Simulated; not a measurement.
Species: AsSi28H36 (central Si replaced) (charge 0, multiplicity 2).

Computed with PBE-D3(BJ)/def2-SVP. No frequencies were computed at this level.

Input:
```yaml
crystal:
  periodic: [false, false, false]
  atoms:
    - { symbol: As, position_ang: [0.113866, -0.114472, -0.115928] }
    - { symbol: Si, position_ang: [-1.368865, -1.272518, 1.367187] }
    - { symbol: Si, position_ang: [-1.369364, 1.370496, -1.272503] }
    - { symbol: Si, position_ang: [2.100686, -2.1014, -2.101088] }
    - { symbol: Si, position_ang: [1.27281, 1.367101, 1.367663] }
    - { symbol: Si, position_ang: [-2.686907, -2.658446, -0.046222] }
    - { symbol: Si, position_ang: [-2.687149, -0.041069, -2.660773] }
    - { symbol: Si, position_ang: [-2.736669, 0.106532, 2.738668] }
    - { symbol: Si, position_ang: [-2.739664, 2.739602, 0.107797] }
    - { symbol: Si, position_ang: [-0.003292, -2.857523, -2.862211] }
    - { symbol: Si, position_ang: [0.04221, -2.661065, 2.684722] }
    - { symbol: Si, position_ang: [0.044025, 2.688618, -2.658695] }
    - { symbol: Si, position_ang: [-0.105202, 2.739161, 2.736675] }
    - { symbol: Si, position_ang: [2.86044, -2.857649, 0.003441] }
    - { symbol: Si, position_ang: [2.856899, 0.001101, -2.864438] }
    - { symbol: Si, position_ang: [2.656464, -0.044694, 2.689524] }
    - { symbol: Si, position_ang: [2.663086, 2.681563, -0.044787] }
    - { symbol: Si, position_ang: [-4.101646, -1.445277, -1.448948] }
    - { symbol: Si, position_ang: [-4.13485, 1.518888, 1.520941] }
    - { symbol: Si, position_ang: [-1.458611, -4.054128, -1.460836] }
    - { symbol: Si, position_ang: [-1.460659, -1.456653, -4.05752] }
    - { symbol: Si, position_ang: [-1.514929, 1.518073, 4.134533] }
    - { symbol: Si, position_ang: [-1.518489, 4.136171, 1.518857] }
    - { symbol: Si, position_ang: [1.459948, -4.055574, 1.4593] }
    - { symbol: Si, position_ang: [1.445223, -1.451172, 4.10198] }
    - { symbol: Si, position_ang: [1.456849, 1.461229, -4.057419] }
    - { symbol: Si, position_ang: [1.451128, 4.099413, -1.445754] }
    - { symbol: Si, position_ang: [4.054876, -1.458891, 1.463995] }
    - { symbol: Si, position_ang: [4.05617, 1.453287, -1.462112] }
    - { symbol: H, position_ang: [-3.483469, -3.470945, 0.898664] }
    - { symbol: H, position_ang: [-3.48365, 0.904385, -3.472684] }
    - { symbol: H, position_ang: [-3.513688, -0.87959, 3.517084] }
    - { symbol: H, position_ang: [-3.518332, 3.517049, -0.877764] }
    - { symbol: H, position_ang: [0.403744, -3.869694, -3.876115] }
    - { symbol: H, position_ang: [-0.905313, -3.472803, 3.478915] }
    - { symbol: H, position_ang: [-0.900426, 3.487583, -3.469345] }
    - { symbol: H, position_ang: [0.881841, 3.516741, 3.513347] }
    - { symbol: H, position_ang: [3.874649, -3.869727, -0.403356] }
    - { symbol: H, position_ang: [3.867747, -0.406495, -3.87936] }
    - { symbol: H, position_ang: [3.465672, 0.902382, 3.486824] }
    - { symbol: H, position_ang: [3.477296, 3.47621, 0.900227] }
    - { symbol: H, position_ang: [-4.838389, -2.345482, -2.350242] }
    - { symbol: H, position_ang: [-5.186752, -0.747617, -0.750348] }
    - { symbol: H, position_ang: [-5.233795, 0.835368, 0.837984] }
    - { symbol: H, position_ang: [-4.825507, 2.439083, 2.441845] }
    - { symbol: H, position_ang: [-2.419744, -4.787912, -2.306768] }
    - { symbol: H, position_ang: [-0.78504, -5.152297, -0.763027] }
    - { symbol: H, position_ang: [-2.424097, -2.303935, -4.787033] }
    - { symbol: H, position_ang: [-0.790909, -0.760836, -5.159331] }
    - { symbol: H, position_ang: [-2.433699, 2.436861, 4.829721] }
    - { symbol: H, position_ang: [-0.828127, 0.832733, 5.229944] }
    - { symbol: H, position_ang: [-2.437933, 4.827096, 2.440317] }
    - { symbol: H, position_ang: [-0.836058, 5.234893, 0.834457] }
    - { symbol: H, position_ang: [0.766056, -5.158015, 0.788707] }
    - { symbol: H, position_ang: [2.307408, -4.783851, 2.423451] }
    - { symbol: H, position_ang: [0.74891, -0.7577, 5.191156] }
    - { symbol: H, position_ang: [2.348027, -2.354291, 4.83342] }
    - { symbol: H, position_ang: [0.758832, 0.792802, -5.15865] }
    - { symbol: H, position_ang: [2.304554, 2.423781, -4.787595] }
    - { symbol: H, position_ang: [0.755351, 5.184609, -0.745419] }
    - { symbol: H, position_ang: [2.351668, 4.835934, -2.346889] }
    - { symbol: H, position_ang: [4.782428, -2.30763, 2.42761] }
    - { symbol: H, position_ang: [5.157775, -0.761876, 0.797343] }
    - { symbol: H, position_ang: [5.154152, 0.777151, -0.766498] }
    - { symbol: H, position_ang: [4.790439, 2.415027, -2.306943] }
basis:
  gaussian: { orbitals: def2-svp }
hamiltonian:
  xc: pbe
  dispersion: d3bj
relax:
  max_steps: 150
  f_tol: 0.02
scf:
  lower_state_search: light
magnetization:
  spin_polarized: true
  initial_magnetization: 1
```

Output:

```
[...]
these checks for a lower state are left out or cut short: starts, cluster_reference, orbital_swaps, neighbouring_geometries, increment
7939 factors; their error is unknown
mean field -281809.57042239 eV, -10356.3106956352 hartree, gradient 1.9e-5 eV, S^2 0.753887; 0 other end points of the search recorded, 0 dependent functions left out
reference -281809.57051859 eV, -10356.3106991705 hartree; 231, 230 occupied and 485, 486 virtual orbitals, 7939 factors
relax step   3: F+E_penalty+E_count = -281814.82760430 eV  Δ(F+E_penalty+E_count) = -1.308e-1 eV  max|allowed force component| = 1.500e-1 eV/Å  Δτ_max = 0.0610 Å  (38 SCF iters, accepted)
these checks for a lower state are left out or cut short: starts, cluster_reference, orbital_swaps, neighbouring_geometries, increment
7939 factors; their error is unknown
mean field -281809.60977486 eV, -10356.3121418119 hartree, gradient 2.6e-5 eV, S^2 0.753730; 0 other end points of the search recorded, 0 dependent functions left out
reference -281809.60987117 eV, -10356.3121453512 hartree; 231, 230 occupied and 485, 486 virtual orbitals, 7939 factors
relax step   4: F+E_penalty+E_count = -281814.87921134 eV  Δ(F+E_penalty+E_count) = -5.161e-2 eV  max|allowed force component| = 1.601e-1 eV/Å  Δτ_max = 0.1927 Å  (39 SCF iters, accepted)
these checks for a lower state are left out or cut short: starts, cluster_reference, orbital_swaps, neighbouring_geometries, increment
7939 factors; their error is unknown
mean field -281809.63830817 eV, -10356.3131903916 hartree, gradient 1.7e-5 eV, S^2 0.753665; 0 other end points of the search recorded, 0 dependent functions left out
reference -281809.63840453 eV, -10356.3131939331 hartree; 231, 230 occupied and 485, 486 virtual orbitals, 7939 factors
relax step   5: F+E_penalty+E_count = -281814.89863764 eV  Δ(F+E_penalty+E_count) = -1.943e-2 eV  max|allowed force component| = 8.002e-2 eV/Å  Δτ_max = 0.0638 Å  (40 SCF iters, accepted)
these checks for a lower state are left out or cut short: starts, cluster_reference, orbital_swaps, neighbouring_geometries, increment
7939 factors; their error is unknown
mean field -281809.68787204 eV, -10356.3150118303 hartree, gradient 3.8e-5 eV, S^2 0.753267; 0 other end points of the search recorded, 0 dependent functions left out
reference -281809.68796851 eV, -10356.3150153757 hartree; 231, 230 occupied and 485, 486 virtual orbitals, 7939 factors
relax step   6: F+E_penalty+E_count = -281814.92328175 eV  Δ(F+E_penalty+E_count) = -2.464e-2 eV  max|allowed force component| = 5.051e-2 eV/Å  Δτ_max = 0.1600 Å  (39 SCF iters, accepted)
these checks for a lower state are left out or cut short: starts, cluster_reference, orbital_swaps, neighbouring_geometries, increment
7939 factors; their error is unknown
mean field evaluation 64: about -281810.4996 eV, gradient 5.7e0 eV
mean field -281809.70891985 eV, -10356.3157853232 hartree, gradient 3.2e-5 eV, S^2 0.752622; 0 other end points of the search recorded, 0 dependent functions left out
reference -281809.70901631 eV, -10356.3157888681 hartree; 231, 230 occupied and 485, 486 virtual orbitals, 7939 factors
relax step   7: F+E_penalty+E_count = -281814.94068619 eV  Δ(F+E_penalty+E_count) = -1.740e-2 eV  max|allowed force component| = 4.671e-2 eV/Å  Δτ_max = 0.1755 Å  (39 SCF iters, accepted)
these checks for a lower state are left out or cut short: starts, cluster_reference, orbital_swaps, neighbouring_geometries, increment
7939 factors; their error is unknown
mean field -281809.71602034 eV, -10356.3160462611 hartree, gradient 2.3e-5 eV, S^2 0.752275; 0 other end points of the search recorded, 0 dependent functions left out
reference -281809.71611677 eV, -10356.3160498051 hartree; 231, 230 occupied and 485, 486 virtual orbitals, 7939 factors
relax step   8: F+E_penalty+E_count = -281814.95073918 eV  Δ(F+E_penalty+E_count) = -1.005e-2 eV  max|allowed force component| = 9.120e-2 eV/Å  Δτ_max = 0.1024 Å  (40 SCF iters, accepted)
these checks for a lower state are left out or cut short: starts, cluster_reference, orbital_swaps, neighbouring_geometries, increment
7939 factors; their error is unknown
mean field -281809.71909406 eV, -10356.3161592185 hartree, gradient 1.7e-5 eV, S^2 0.752277; 0 other end points of the search recorded, 0 dependent functions left out
reference -281809.71919052 eV, -10356.3161627632 hartree; 231, 230 occupied and 485, 486 virtual orbitals, 7939 factors
relax step   9: F+E_penalty+E_count = -281814.95057799 eV  Δ(F+E_penalty+E_count) = +1.612e-4 eV  max|allowed force component| = 5.589e-2 eV/Å  Δτ_max = 0.0437 Å  (40 SCF iters, rejected (line search))
these checks for a lower state are left out or cut short: starts, cluster_reference, orbital_swaps, neighbouring_geometries, increment
7939 factors; their error is unknown
mean field -281809.72434524 eV, -10356.3163521956 hartree, gradient 1.8e-5 eV, S^2 0.752267; 0 other end points of the search recorded, 0 dependent functions left out
reference -281809.72444177 eV, -10356.3163557430 hartree; 231, 230 occupied and 485, 486 virtual orbitals, 7939 factors
relax step  10: F+E_penalty+E_count = -281814.95379197 eV  Δ(F+E_penalty+E_count) = -3.053e-3 eV  max|allowed force component| = 3.843e-2 eV/Å  Δτ_max = 0.0219 Å  (40 SCF iters, accepted)
these checks for a lower state are left out or cut short: starts, cluster_reference, orbital_swaps, neighbouring_geometries, increment
7939 factors; their error is unknown
mean field evaluation 96: about -281809.7174 eV, gradient 7.8e-4 eV
mean field -281809.71740090 eV, -10356.3160969959 hartree, gradient 1.9e-5 eV, S^2 0.752294; 0 other end points of the search recorded, 0 dependent functions left out
reference -281809.71749745 eV, -10356.3161005439 hartree; 231, 230 occupied and 485, 486 virtual orbitals, 7939 factors
relax step  11: F+E_penalty+E_count = -281814.95463764 eV  Δ(F+E_penalty+E_count) = -8.457e-4 eV  max|allowed force component| = 2.208e-2 eV/Å  Δτ_max = 0.0605 Å  (40 SCF iters, accepted)
these checks for a lower state are left out or cut short: starts, cluster_reference, orbital_swaps, neighbouring_geometries, increment
7939 factors; their error is unknown
mean field -281809.72291991 eV, -10356.3162998159 hartree, gradient 1.8e-5 eV, S^2 0.752244; 0 other end points of the search recorded, 0 dependent functions left out
reference -281809.72301640 eV, -10356.3163033617 hartree; 231, 230 occupied and 485, 486 virtual orbitals, 7939 factors
relax step  12: F+E_penalty+E_count = -281814.95563222 eV  Δ(F+E_penalty+E_count) = -9.946e-4 eV  max|allowed force component| = 1.394e-2 eV/Å  Δτ_max = 0.0366 Å  (40 SCF iters, accepted)
7939 factors; their error is unknown
mean field evaluation 128: about -281809.7229 eV, gradient 1.7e-4 eV
mean field -281809.72291992 eV, -10356.3162998161 hartree, gradient 1.8e-5 eV, S^2 0.752244; 5 other end points of the search recorded, 0 dependent functions left out
reference -281809.72301640 eV, -10356.3163033618 hartree; 231, 230 occupied and 485, 486 virtual orbitals, 7939 factors
Total energy: -281814.95572871 eV, -10356.5086019923 hartree
Atom 0 at     0.056492    -0.053163    -0.051826 Å, force    -0.000076    -0.004164    -0.007540 eV/Å
Atom 1 at    -1.402136    -1.340959     1.402862 Å, force    -0.005674     0.005867     0.007770 eV/Å
Atom 2 at    -1.400183     1.402502    -1.340506 Å, force    -0.003233     0.005388     0.007676 eV/Å
Atom 3 at     1.562466    -1.567241    -1.569013 Å, force    -0.001944    -0.000754    -0.001110 eV/Å
Atom 4 at     1.342035     1.405177     1.406584 Å, force    -0.005979     0.013937     0.013827 eV/Å
Atom 5 at    -2.707409    -2.700401    -0.009928 Å, force     0.003456    -0.000171    -0.011392 eV/Å
Atom 6 at    -2.703494    -0.008556    -2.703681 Å, force     0.003501    -0.010049    -0.001072 eV/Å
Atom 7 at    -2.746084     0.030307     2.752740 Å, force     0.007379     0.011510    -0.007065 eV/Å
Atom 8 at    -2.747321     2.749248     0.030963 Å, force     0.007467    -0.008166     0.011773 eV/Å
Atom 9 at     0.022679    -2.812005    -2.811230 Å, force    -0.006918    -0.003039    -0.003437 eV/Å
Atom 10 at     0.010855    -2.706245     2.702068 Å, force     0.005000     0.000253     0.001255 eV/Å
Atom 11 at     0.013190     2.705567    -2.701794 Å, force     0.004751     0.000780    -0.000549 eV/Å
Atom 12 at    -0.026691     2.754456     2.753257 Å, force    -0.013268    -0.008598    -0.008059 eV/Å
Atom 13 at     2.808632    -2.808515    -0.028825 Å, force     0.001659    -0.002190     0.006999 eV/Å
Atom 14 at     2.807659    -0.027588    -2.811614 Å, force     0.001368     0.007812    -0.002380 eV/Å
Atom 15 at     2.701587    -0.011331     2.707608 Å, force     0.001805    -0.009359     0.000531 eV/Å
Atom 16 at     2.705473     2.703592    -0.008704 Å, force     0.001229     0.000437    -0.010397 eV/Å
Atom 17 at    -4.085492    -1.460512    -1.464809 Å, force     0.000171     0.005667     0.005998 eV/Å
Atom 18 at    -4.103216     1.491939     1.494611 Å, force    -0.006344    -0.004310    -0.004602 eV/Å
Atom 19 at    -1.462025    -4.071730    -1.475519 Å, force     0.004578    -0.007836    -0.000632 eV/Å
Atom 20 at    -1.458734    -1.475676    -4.073916 Å, force     0.004488    -0.000539    -0.007985 eV/Å
Atom 21 at    -1.490869     1.496572     4.108085 Å, force     0.006780    -0.004700     0.007725 eV/Å
Atom 22 at    -1.493064     4.107116     1.495591 Å, force     0.006932     0.008437    -0.004836 eV/Å
Atom 23 at     1.476647    -4.074412     1.453795 Å, force     0.001829    -0.010218    -0.004265 eV/Å
Atom 24 at     1.460633    -1.465798     4.085045 Å, force    -0.007472     0.005179    -0.001263 eV/Å
Atom 25 at     1.476367     1.458698    -4.073965 Å, force     0.002012    -0.004602    -0.010135 eV/Å
Atom 26 at     1.465215     4.084987    -1.459920 Å, force    -0.007779    -0.001271     0.005243 eV/Å
Atom 27 at     4.069728    -1.475731     1.457577 Å, force     0.009307    -0.001508    -0.004297 eV/Å
Atom 28 at     4.071047     1.455012    -1.476860 Å, force     0.009399    -0.004427    -0.001519 eV/Å
Atom 29 at    -3.558356    -3.583316     0.875100 Å, force     0.003053    -0.001640     0.003221 eV/Å
Atom 30 at    -3.551751     0.878902    -3.586766 Å, force     0.002441     0.002330    -0.001929 eV/Å
Atom 31 at    -3.622761    -0.838387     3.630603 Å, force     0.000921     0.001489    -0.000184 eV/Å
Atom 32 at    -3.624914     3.625233    -0.838688 Å, force     0.001205    -0.000043     0.001537 eV/Å
Atom 33 at     0.710474    -3.766734    -3.763842 Å, force    -0.007469     0.007523     0.007690 eV/Å
Atom 34 at    -0.876598    -3.588612     3.551083 Å, force    -0.000710    -0.004346    -0.003716 eV/Å
Atom 35 at    -0.874412     3.556955    -3.581746 Å, force    -0.000956    -0.003750    -0.004227 eV/Å
Atom 36 at     0.840393     3.632933     3.630915 Å, force    -0.002466     0.000057    -0.000324 eV/Å
Atom 37 at     3.763162    -3.758442    -0.720457 Å, force    -0.008144     0.007862     0.008689 eV/Å
Atom 38 at     3.760929    -0.718793    -3.763146 Å, force    -0.007898     0.008764     0.007894 eV/Å
Atom 39 at     3.586188     0.869989     3.560547 Å, force     0.003329     0.003918    -0.004632 eV/Å
Atom 40 at     3.591894     3.554646     0.872615 Å, force     0.003102    -0.005464     0.005046 eV/Å
Atom 41 at    -4.724629    -2.428567    -2.432358 Å, force     0.002775    -0.001796    -0.002286 eV/Å
Atom 42 at    -5.184634    -0.733622    -0.740605 Å, force    -0.000377     0.001035     0.001056 eV/Å
Atom 43 at    -5.213429     0.773778     0.778207 Å, force    -0.001072     0.001105     0.001003 eV/Å
Atom 44 at    -4.731243     2.464539     2.465709 Å, force    -0.000947    -0.000469    -0.000242 eV/Å
Atom 45 at    -2.464734    -4.695950    -2.419451 Å, force     0.000842    -0.000889     0.001607 eV/Å
Atom 46 at    -0.768990    -5.189974    -0.746705 Å, force    -0.003104    -0.000209     0.001723 eV/Å
Atom 47 at    -2.462013    -2.418130    -4.699435 Å, force     0.000829     0.001669    -0.000714 eV/Å
Atom 48 at    -0.763117    -0.747877    -5.191229 Å, force    -0.002943     0.001868     0.000017 eV/Å
Atom 49 at    -2.465502     2.468213     4.732132 Å, force     0.000092    -0.000050     0.000569 eV/Å
Atom 50 at    -0.774887     0.783092     5.221605 Å, force    -0.001747    -0.000686     0.001229 eV/Å
Atom 51 at    -2.467483     4.730579     2.467821 Å, force     0.000073     0.000429    -0.000097 eV/Å
Atom 52 at    -0.779262     5.221058     0.780608 Å, force    -0.001538     0.001246    -0.000558 eV/Å
Atom 53 at     0.749292    -5.192392     0.758822 Å, force    -0.002721     0.000413     0.003745 eV/Å
Atom 54 at     2.422074    -4.698967     2.454863 Å, force    -0.001562    -0.000874    -0.001034 eV/Å
Atom 55 at     0.730415    -0.740090     5.181051 Å, force    -0.002252     0.002035    -0.001247 eV/Å
Atom 56 at     2.426749    -2.431549     4.729688 Å, force     0.003724    -0.002654    -0.005123 eV/Å
Atom 57 at     0.747260     0.766590    -5.192599 Å, force    -0.003238     0.004052     0.000658 eV/Å
Atom 58 at     2.422361     2.459862    -4.697519 Å, force    -0.001366    -0.001321    -0.000912 eV/Å
Atom 59 at     0.736759     5.180419    -0.731556 Å, force    -0.002267    -0.001540     0.002108 eV/Å
Atom 60 at     2.430932     4.730566    -2.425440 Å, force     0.003653    -0.005515    -0.002924 eV/Å
Atom 61 at     4.692812    -2.422650     2.458205 Å, force     0.001153     0.001431    -0.001309 eV/Å
Atom 62 at     5.188774    -0.746942     0.765781 Å, force    -0.000097     0.001945     0.003960 eV/Å
Atom 63 at     5.190268     0.760262    -0.751155 Å, force    -0.000088     0.004438     0.002308 eV/Å
Atom 64 at     4.693998     2.457761    -2.421634 Å, force     0.001345    -0.001729     0.001134 eV/Å
Dipole moment:    -0.064361     0.063365     0.063360 e Å
```

Cost: very roughly 60 core-minutes.
